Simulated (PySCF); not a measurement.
**Correlation energy of Es(64+) (einsteinium, charge +64)**

Starting occupation: [Ar] 3d10 4s2 4p5, 4p1/2 with m_j = -1/2, +1/2, 4p3/2 with m_j = -1/2, +1/2, +3/2. All numbers are calculated (PySCF 2.14, X2C-1e with screened-nucleus spin-orbit coupling, Gaussian nucleus, in an uncontracted even-tempered set (15 s from 12 bohr⁻², ratio 2.8; 14 p from 16 bohr⁻², ratio 2.8; 8 d from 28 bohr⁻², ratio 2.8; 4 f from 67 bohr⁻², ratio 3)). Frozen: [Ne]; 25 electrons correlated; the 66 highest virtual spinors left out.

MP2 pair energies summed by pair of shells (mhartree):

```csv
pair,energy,share (%)
3d3/2-3d5/2,-184.94,17.0
3d5/2-3d5/2,-131.58,12.1
4p1/2-4p3/2,-62.22,5.7
3d3/2-3d3/2,-57.19,5.3
3d5/2-3p3/2,-56.57,5.2
3d5/2-4p3/2,-55.29,5.1
4p3/2-4p3/2,-48.46,4.5
3d5/2-4p1/2,-47.72,4.4
3d3/2-3p3/2,-39.12,3.6
3d3/2-4p3/2,-35.28,3.2
3d3/2-4p1/2,-30.15,2.8
4p3/2-4s1/2,-27.83,2.6
3d5/2-4s1/2,-27.16,2.5
3d5/2-3p1/2,-23.64,2.2
3d5/2-3s1/2,-21.83,2.0
3p3/2-3p3/2,-21.79,2.0
4p1/2-4p1/2,-21.26,2.0
3p1/2-3p3/2,-20.66,1.9
3d3/2-4s1/2,-17.14,1.6
3p3/2-4p3/2,-17.08,1.6
3p3/2-4p1/2,-16.07,1.5
3d3/2-3p1/2,-15.93,1.5
3d3/2-3s1/2,-15.17,1.4
4p1/2-4s1/2,-14.90,1.4
3p3/2-4s1/2,-14.24,1.3
3p3/2-3s1/2,-11.26,1.0
4s1/2-4s1/2,-8.86,0.8
3p1/2-3s1/2,-6.41,0.6
3p1/2-4p3/2,-6.26,0.6
3p1/2-3p1/2,-5.56,0.5
```

Total MP2 correlation energy: -1086.7 mhartree.

At this charge the one-electron X2C treatment keeps the bare 1/r₁₂, with no two-electron picture change or Breit term. The effect here is smaller than on the frozen 1s shell.

Cost: the PySCF run behind this needed 2.7 s of wall time on one thread of AMD EPYC 7R43. The host was shared with other jobs, which can slow a run. Work shared with other runs, such as the integrals, isn't counted.
